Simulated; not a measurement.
`C=CCN` + HBr → `C=CBr` + CH₃NH₂ at 400 K and 1 bar (substitution at a C–C bond).

Program: an electronic-structure code. Geometries: PBE0-D4/def2-TZVP. ΔE: electronic, gas phase. CCSD(T)/CBS is the MP2 limit (def2-TZVPP, def2-QZVPP) plus CCSD(T) − MP2 in def2-TZVPP, frozen cores. For Br outer-core shells are correlated without core-valence functions, which leaves a few kJ/mol of doubt a bond. Scalar relativity is left out up to krypton. One conformer a species, not always the lowest.

```
species  CCSD(T)/CBS energy (Eh)  H − E (kJ/mol)  S (J/(mol·K))
`C=CCN`               -173.03981           282.2          324.2
    HBr              -2573.91920            27.6          207.2
`C=CBr`              -2651.19815           129.0          292.5
 CH₃NH₂                -95.75281           185.4          256.0
```

H − E and S are ideal-gas, rigid-rotor, harmonic terms from PBE0-D4/def2-TZVP, for one conformer and one mirror image of each species. 1 Eh = 2625.50 kJ/mol, R = 8.31446 J/(mol·K).

Q: By hand: ΔE, ΔH, ΔS and ΔG.

A: ΔE = (-2651.19815) + (-95.75281) − (-173.03981) − (-2573.91920) = 0.00805 Eh = 21.1 kJ/mol. Δ(H − E) = 129.0 + 185.4 − 282.2 − 27.6 = 4.6, so ΔH = 25.7 kJ/mol. ΔS = 292.5 + 256.0 − 324.2 − 207.2 = 17.1 J/(mol·K). ΔG = 25.7 − 400 × (17.1)/1000 = 18.9 kJ/mol.

Q: By hand: the equilibrium constant, and the temperature at which ΔG would vanish if ΔH and ΔS stayed fixed.

A: log₁₀ K = −ΔG/(RT ln 10) = -2.5. ΔG = 0 at ΔH/ΔS = 1503 K, though so small a ΔS makes that figure unsure.

ΔH outweighs TΔS. A doubt of 5 kJ/mol in ΔE shifts log₁₀ K by 0.7 here. Other conformers and mirror images would add mixing entropy, several J/(mol·K) or more a flexible species. These are equilibria of isolated gas molecules and say nothing of rates. Largest T1 diagnostic: 0.010 (customary marks: 0.02 for closed shells, 0.045 for open ones).

Wall times of runs on species here (2 to 11 atoms): PBE0-D4/def2-TZVPP single point (4 runs), 0.5 to 1.9 s each on 2 to 4 threads; MP2/def2-QZVPP single point (3 runs), 4.9 to 16 s each on 2 to 4 threads; CCSD(T)/def2-QZVPP single point, 6.5 s on 2 threads; PBE0-D4/def2-TZVP vibrational analysis (4 runs), 3.5 to 86 s each on 2 to 4 threads. They ran on AMD EPYC 7R13 or Arm Neoverse V2 (where recorded). Some hosts were shared, so the times are rough. The program was a development build.
